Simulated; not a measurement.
C₄H₁₄AlN (SMILES CNC.[CH3][AlH][CH3]), singlet, at a GFN2-xTB geometry (such geometries of metal compounds can be far from the true shape), atoms displaced at random by about 0.08 Å a coordinate; HF/STO-3G, gradient.

Here is a job for the program.
Input:
```yaml
crystal:
  periodic: [false, false, false]
  atoms:
    - {symbol: Al, position_ang: [0.92680232, 0.35620120, -0.03331658]}
    - {symbol: H, position_ang: [2.09106189, -0.61617845, -0.33177903]}
    - {symbol: C, position_ang: [0.86626521, 0.80351212, 1.98278699]}
    - {symbol: H, position_ang: [0.10766629, 1.78630002, 2.35748726]}
    - {symbol: H, position_ang: [1.84060040, 1.45298486, 2.39641095]}
    - {symbol: H, position_ang: [0.87657174, 0.12285777, 2.71479543]}
    - {symbol: C, position_ang: [0.42414831, 1.65600686, -1.46504806]}
    - {symbol: H, position_ang: [0.92272817, 2.69387310, -1.10183430]}
    - {symbol: H, position_ang: [-0.49733356, 1.88047438, -1.71269772]}
    - {symbol: H, position_ang: [1.04034255, 1.23089329, -2.38065939]}
    - {symbol: C, position_ang: [-0.57872964, -1.70693078, -1.38283072]}
    - {symbol: N, position_ang: [-0.59040358, -0.94147051, 0.06666454]}
    - {symbol: C, position_ang: [-1.86308887, -0.52850137, 0.42406114]}
    - {symbol: H, position_ang: [-1.05266210, -2.65311624, -1.37991510]}
    - {symbol: H, position_ang: [-1.07809795, -0.92684318, -2.08981886]}
    - {symbol: H, position_ang: [0.46050994, -1.82761960, -1.64690759]}
    - {symbol: H, position_ang: [-0.06836651, -1.77151822, 0.61487936]}
    - {symbol: H, position_ang: [-2.64873594, -1.58289745, 0.55488906]}
    - {symbol: H, position_ang: [-2.07966148, 0.05700775, -0.15325332]}
    - {symbol: H, position_ang: [-1.65786380, -0.37325048, 1.53051370]}
basis:
  gaussian:
    orbitals: STO-3G
hamiltonian:
  xc: hf
output: {forces: true}
```

Question: What does the program print? Leave out banner, timings and long lists.

Answer: 
```
Functional definition: HF
646 factors; integrals over basis functions are off by at most 6.3e-5 eV
mean field evaluation 1: about -12251.4869 eV, gradient 2.0e1 eV
mean field evaluation 2: about -12251.7814 eV, gradient 2.0e1 eV
mean field evaluation 4: about -12253.5414 eV, gradient 1.4e0 eV
mean field evaluation 8: about -12253.5489 eV, gradient 2.8e-5 eV
mean field -12253.54892094 eV, -450.3096170906 hartree, gradient 1.1e-5 eV, S^2 0.000000; 0 other end points of the search recorded, 0 dependent functions left out
the calculation of the forces begins
reference -12253.54892094 eV, -450.3096170906 hartree; 29, 29 occupied and 19, 19 virtual orbitals, 646 factors
Total energy: -12253.54892094 eV, -450.3096170906 hartree
Atom 0 at     0.926802     0.356201    -0.033317 Å, force    -0.136627     0.531984     1.920972 eV/Å
Atom 1 at     2.091062    -0.616178    -0.331779 Å, force    -1.164547     1.013660     0.103759 eV/Å
Atom 2 at     0.866265     0.803512     1.982787 Å, force     1.825024    11.892070    -1.576009 eV/Å
Atom 3 at     0.107666     1.786300     2.357487 Å, force     2.102353    -5.166912    -1.919160 eV/Å
Atom 4 at     1.840600     1.452985     2.396411 Å, force    -2.659905    -2.803098    -2.605731 eV/Å
Atom 5 at     0.876572     0.122858     2.714795 Å, force    -1.109889    -4.020111     3.174911 eV/Å
Atom 6 at     0.424148     1.656007    -1.465048 Å, force    10.552193    -0.453192     2.505321 eV/Å
Atom 7 at     0.922728     2.693873    -1.101834 Å, force    -1.514151    -3.527548    -1.816749 eV/Å
Atom 8 at    -0.497334     1.880474    -1.712698 Å, force    -5.867917     0.877372    -1.656721 eV/Å
Atom 9 at     1.040343     1.230893    -2.380659 Å, force    -2.163216     2.033059     2.299800 eV/Å
Atom 10 at    -0.578730    -1.706931    -1.382831 Å, force    -0.758869     6.367771     1.173076 eV/Å
Atom 11 at    -0.590404    -0.941471     0.066665 Å, force     9.051339    -7.965976    -6.098585 eV/Å
Atom 12 at    -1.863089    -0.528501     0.424061 Å, force    -0.142268   -20.776429    20.021533 eV/Å
Atom 13 at    -1.052662    -2.653116    -1.379915 Å, force    -1.166815    -1.136682     0.350783 eV/Å
Atom 14 at    -1.078098    -0.926843    -2.089819 Å, force     1.166494    -2.540991     1.387507 eV/Å
Atom 15 at     0.460510    -1.827620    -1.646908 Å, force     0.390385    -0.036089    -0.214222 eV/Å
Atom 16 at    -0.068367    -1.771518     0.614879 Å, force    -2.949066     3.225188    -0.404355 eV/Å
Atom 17 at    -2.648736    -1.582897     0.554889 Å, force     3.064345     5.289849    -1.536647 eV/Å
Atom 18 at    -2.079661     0.057008    -0.153253 Å, force    -6.793497    15.274472   -13.224419 eV/Å
Atom 19 at    -1.657864    -0.373250     1.530514 Å, force    -1.725368     1.921603    -1.885065 eV/Å
Dipole moment:    -0.737211    -0.920293    -0.208901 e Å
```
